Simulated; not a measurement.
Stepwise reaction of `[F][Ge]([F])([F])[F]` with methanol, as a gas-phase model of exchange steps in deposition or etching. ΔE in kJ/mol.

Isolated molecules relaxed with PBE0-D4/def2-TZVP; ΔE leaves out vibrations. CCSD(T)/CBS adds triple-zeta CCSD(T) − MP2 to the extrapolated MP2 energy (def2 sets, frozen cores). This one scheme is used for every species. Functionals use def2-TZVPP. B3LYP here is the variant with VWN-RPA as its local correlation; programs differ in this. For Ge outer-core shells are correlated without core-valence functions, which leaves a few kJ/mol of doubt a bond. Scalar relativity is left out up to krypton. One conformer a species, not always the lowest.

| step | reaction | PBE-D4 | B3LYP-D4 | ωB97M-V | CCSD(T)/CBS |
| --- | --- | --- | --- | --- | --- |
| 2 | `C[O][Ge]([F])([F])[F]` + CH₃OH → `C[O][Ge]([F])([F])[O]C` + H–F | 21.2 | 20.4 | 22.1 | 13.9 |

Task: Give the row of step 1, `[F][Ge]([F])([F])[F]` + CH₃OH → `C[O][Ge]([F])([F])[F]` + H–F. (Estimate.)

Result: the program gave:
```
step                                                        reaction  PBE-D4  B3LYP-D4  ωB97M-V  CCSD(T)/CBS
   1  `[F][Ge]([F])([F])[F]` + CH₃OH → `C[O][Ge]([F])([F])[F]` + H–F    13.0      11.4     13.7          5.3
```

Task: By hand: ΔE of the 2 steps together at CCSD(T)/CBS.

Result: (5.3) + (13.9) = 19.2 kJ/mol, or 9.6 kJ/mol a step.

In ΔE each step is higher than the one before. All are uphill at CCSD(T)/CBS. PBE-D4 differs from CCSD(T)/CBS by 7.3 to 7.7 kJ/mol a step. Isolated molecules leave out the surface, adducts and barriers. Largest T1 diagnostic: 0.012.

Wall-clock times of runs on species here (2 to 13 atoms): PBE0-D4/def2-TZVPP single point (5 runs), 0.15 to 24 s each on 2 to 4 threads, plus one NVIDIA H100 GPU for one of the runs; PBE0-D4/def2-TZVP vibrational analysis (4 runs), 1.2 s to 2 min each on 2 to 4 threads, plus one NVIDIA H100 GPU for one of the runs. They ran on AMD EPYC 7R13 or Intel Xeon 6975P-C (where recorded). Some hosts and some GPUs were shared, so the times are rough. The program was a development build.
